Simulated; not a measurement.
A nudged elastic band was laid between two geometries of C2H7NSi2 (12 atoms, charge 0, multiplicity 1).

Method: RKS B3LYP-D4/def2-SVP.

```
movable images  : 9
climbing image  : yes
spring          : 5.0 eV/Å²
optimiser       : quadratic models (default)
start path      : through a guess of the saddle point
force threshold : 0.05 eV/Å
iteration limit : 60
end points      : relaxed
```

First end point:

```xyz
12
Properties=species:S:1:pos:R:3
C -1.544 -0.194 1.335
Si 0.332 -0.163 1.116
Si 0.897 -0.479 -1.128
C 1.291 0.923 -2.213
N 0.047 0.693 -2.296
H -1.819 0.014 2.382
H -1.958 -1.176 1.058
H -2.015 0.568 0.694
H 0.983 -1.230 1.934
H 0.884 1.159 1.539
H 1.063 -1.853 -1.673
H 1.915 1.682 -2.713
```

Last end point:

```xyz
12
Properties=species:S:1:pos:R:3
C -1.710 -0.005 1.581
Si 0.048 -0.488 1.048
Si -0.020 -1.457 -1.170
C 1.627 0.620 -2.420
N 0.921 -0.233 -1.819
H -1.712 0.398 2.607
H -2.380 -0.879 1.554
H -2.126 0.765 0.911
H 0.576 -1.515 2.006
H 0.949 0.707 1.126
H 2.722 0.507 -2.515
H 1.184 1.524 -2.875
```

(1) What changes between the two ends?

(2) Give the energies along the band, and the barrier.

(3) What is the geometry of the highest image?

(4) What are the harmonic wavenumbers there?

Answers

(1) Bonds broken: Si3–C4, Si3–H11. Bonds formed: C4–H11.

(2) The run converged. The highest image is number 5 of 0 to 10, 1.13 eV above the first end and 1.76 eV above the last; the last end lies 0.63 eV below the first. A vibrational analysis at the climbing image gives one clearly imaginary mode, 649i cm⁻¹: a first-order saddle point. The orbitals stay closed-shell, which can raise the energy where a bond breaks towards radicals; this wasn't checked here.

| image | path coordinate (Å) | energy (eV) | Si3–C4 (Å) | Si3–H11 (Å) | C4–H11 (Å) |
| --- | --- | --- | --- | --- | --- |
| 0 | 0.00 | 0.00 | 1.82 | 1.49 | 2.84 |
| 1 | 0.72 | 0.00 | 1.82 | 1.49 | 2.84 |
| 2 | 1.44 | 0.01 | 1.81 | 1.49 | 2.83 |
| 3 | 2.16 | 0.27 | 1.82 | 1.48 | 2.63 |
| 4 | 2.88 | 0.91 | 2.04 | 1.50 | 2.19 |
| 5 | 3.60 | 1.13 | 2.23 | 1.63 | 1.62 |
| 6 | 4.19 | 0.74 | 2.30 | 2.12 | 1.17 |
| 7 | 4.78 | 0.21 | 2.62 | 2.74 | 1.11 |
| 8 | 5.37 | -0.33 | 2.85 | 3.23 | 1.10 |
| 9 | 5.96 | -0.58 | 2.92 | 3.54 | 1.10 |
| 10 | 6.55 | -0.63 | 2.93 | 3.63 | 1.10 |

(3) 
```xyz
12
Properties=species:S:1:pos:R:3
C -1.505 -0.061 1.284
Si 0.340 -0.388 0.986
Si 0.618 -1.312 -1.245
C 0.947 0.714 -2.116
N -0.194 0.330 -2.146
H -1.682 0.396 2.270
H -2.080 -0.999 1.234
H -1.900 0.618 0.511
H 0.857 -1.336 2.027
H 1.097 0.899 1.151
H 1.952 -0.468 -1.637
H 1.626 1.551 -2.284
```

(4) 649i, 37, 113, 139, 183, 245, 369, 431, 446, 524, 605, 637, 663, 686, 829, 879, 888, 940, 1027, 1265, 1438, 1440, 1742, 1917, 2149, 2174, 3029, 3120, 3124, 3255 cm⁻¹.

Time of the run: 8.6 min on 2 threads of Arm Neoverse V2 (shared host), peak memory 0.26 GiB.
